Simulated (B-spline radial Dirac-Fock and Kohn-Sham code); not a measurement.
# How the binding energies of At⁸⁰⁺ add up

System: astatine as At⁸⁰⁺ in the configuration [He] 2s2 2p1; nuclear rms radius 5.5391 fm (A = 210).

These are calculated numbers from a B-spline atomic structure program; the model is relaxed Dirac-Fock hole states (ΔSCF) with Breit and QED corrections and a finite nucleus. Electron correlation is not included. Energies are counted from the vacuum level.

All terms are in eV, carry their sign (relaxation lowers the binding energy) and add up to the binding energy; ⟨r⟩ is the mean radius of the orbital in the initial state.

```tsv
subshell	−ε (Koopmans)	relaxation	Gaunt	retardation	QED	binding energy	⟨r⟩ (bohr)
K	106681.1	-9.88	-297.96	8.24	-196.15	106185.4	0.015
L1	26414.1	-0.82	-36.46	3.04	-33.57	26346.2	0.061
L2,3	24257.5	-0.84	-42.23	10.68	-4.16	24221.0	0.058
```

For the deepest level, K (1s), the Breit terms make up -0.273 % of the binding energy, QED -0.185 % and orbital relaxation -0.009 %.

Going to the tabulated ground configuration of the next ion removes an electron from L2,3 (2p), computed at 24221.0 eV. NIST lists 26090 ± 150 eV as the ionisation energy of this species (theoretical), +1869.03 eV from the computed value. Where a p, d or f shell is open in either ion the computed value averages over both j values and all terms, while the table refers to the lowest levels; that difference holds spin-orbit splitting (largest in heavy or highly charged ions), term energies where several electrons share open shells, and correlation, and it can reach 10 % or more.
